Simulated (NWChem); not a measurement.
```csv
,SMILES,formula,geometry optimised at
A,[SiH2](OC=O)[SiH3],CH6O2Si2,PBE0/def2-SVP
B,[SiH]I,"SiHI, singlet",PBE0-D3(BJ)/def2-TZVP
C,[O]=[Ta]([NH2])([Cl])[Cl],TaNH2OCl2,PBE0/def2-SVP
D,[SiH2](F)[SiH2]F,Si2H4F2,PBE-D3(BJ)/def2-SVP
```

Problem. Rank by dipole moment, lowest first, as NWChem gives it at LRC-wPBEh/def2-SVP; def2 core potentials past Kr. Flexible species stand in one conformer each, which need not be the lowest.

Solution. B (1.01 D), A (1.36 D), D (2.07 D), C (3.79 D)
